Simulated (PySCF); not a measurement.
Isomers of C6H7S2 (doublet state), one GFN2-xTB conformer each. Single-point energies are computed at B3LYP/pcH-1 (PySCF, gas phase, no added dispersion term), electronic only. GFN2-xTB treats the open shell by occupation alone, and not every SCF solution was tested for stability.

```json
{"SMILES": "[CH2]c1ccc(SC)s1", "GFN2-xTB relative energy (kcal/mol)": "0.0"}
{"SMILES": "CC#C[C@@H]1C[C](S)S1", "GFN2-xTB relative energy (kcal/mol)": "38.4"}
```

Conformers: `[CH2:1][c:2]1[cH:3][cH:4][c:5]([S:6][CH3:7])[s:8]1` (doublet state) with H–C1–C2–C3 180° and 0°, C4–C5–S6–C7 179°; `[CH3:1][C:2]#[C:3][C@@H:4]1[CH2:5][C:6]([SH:7])[S:8]1` (doublet state) with C5–C6–S7–H 180°, C3–C4–C5–C6 -128°, C4–C5–C6–S7 154°, C5–C6–S8–C4 -9°, C3–C4–S8–C6 129°.

Q: What does B3LYP/pcH-1 give for the same structures?

A: 
```json
{"SMILES": "[CH2]c1ccc(SC)s1", "B3LYP/pcH-1 E (Eh)": "-1029.20546", "B3LYP/pcH-1 (kcal/mol)": "0.0", "GFN2-xTB (kcal/mol)": "0.0", "point group": "Cs"}
{"SMILES": "CC#C[C@@H]1C[C](S)S1", "B3LYP/pcH-1 E (Eh)": "-1029.12622", "B3LYP/pcH-1 (kcal/mol)": "49.7", "GFN2-xTB (kcal/mol)": "38.4", "point group": "C1"}
```

Both levels put the same isomer lowest. As drawn, the higher has a four-membered ring and an S–H bond, which the lower lacks.

Run times: of two timed runs behind this (inputs of 15 atoms), the shorter needed 2 min of wall time and the longer 2.9 min, on one thread of Arm Neoverse N1 or Arm Neoverse V1. The hosts were shared with other jobs, which can slow a run.
